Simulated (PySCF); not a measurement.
## Static response to an electric field

C₂H₁₂Ge₂Si.
Structure used (PBE0-D3(BJ)/def2-SVP), in Å, numbered top down from 1:
```
atom  x, y, z in Å
C1    -1.867    0.727   -0.880
C2    -1.517    0.715    0.601
Ge3   -0.699   -0.969    1.202
Ge4    1.280   -1.414   -0.132
Si5    2.518    0.602   -0.406
H6    -2.574   -0.077   -1.139
H7    -0.973    0.590   -1.511
H8    -2.330    1.681   -1.179
H9    -0.811    1.526    0.845
H10   -2.413    0.888    1.220
H11   -1.708   -2.130    1.054
H12   -0.293   -0.864    2.688
H13    2.169   -2.483    0.535
H14    0.879   -1.942   -1.527
H15    1.651    1.638   -1.051
H16    2.950    1.121    0.929
H17    3.731    0.401   -1.258
```

Level: wB97X-D/def2-SVPD (PySCF), static field, nuclei fixed, core orbitals frozen in the response. The polarisability tensor in these axes (au):

```
x   135.28   2.41  -9.19
y     2.41 120.49  -5.50
z    -9.19  -5.50 112.34
```

Problem. Give the principal values, the mean and the anisotropy Δα = √{½[(α1 − α2)² + (α2 − α3)² + (α1 − α3)²]}.

Solution. Principal values 107.56, 121.12 and 139.42 au; mean 122.70 au = 18.18 Å³ = 20.23 × 10⁻⁴⁰ C²·m²/J; Δα = 27.70 au (23 % of the mean).

Problem. What is the dipole moment, and where does it point?

Solution. (-0.62, 0.56, -0.07) D, 0.84 D in size, pointing from the negative to the positive side. Measured along this direction, the outermost atoms are H13 at the negative end and H8 at the positive end.

Problem. Find the Langevin capture rate constant for NO+ (29.998 u) meeting this molecule (211.913 u), k = 2.342 × 10⁻⁹ cm³/s × √(α in Å³ / reduced mass in u).

Solution. The reduced mass is 26.28 u, so k = 1.95 × 10⁻⁹ cm³/s. The formula leaves out the permanent dipole, which adds to the capture rate.

Problem. What molar refraction does this α imply?

Solution. Lorentz–Lorenz: R = (4π/3)N_A α = 2.5225 cm³/(mol·Å³) × 18.18 Å³ = 45.9 cm³/mol, in the limit of long wavelengths.

Problem. Traceless (Buckingham) quadrupole moment about the centre of nuclear charge: eigenvalues?

Solution. -2.15, -0.52, 2.67 D·Å. The values depend on the origin, since the dipole doesn't vanish. The electronic extent ⟨r²⟩ about the same centre is 1585 bohr², a root-mean-square distance of 2.09 Å for the 102 electrons.

Isolated species at its PBE0-D3(BJ)/def2-SVP geometry (one conformer only). The calculation is non-relativistic, for germanium too.

Run time: the TDDFT wB97X-D/def2-SVPD run behind this (17 atoms in its input) took 2.9 min on one thread (processor not recorded).
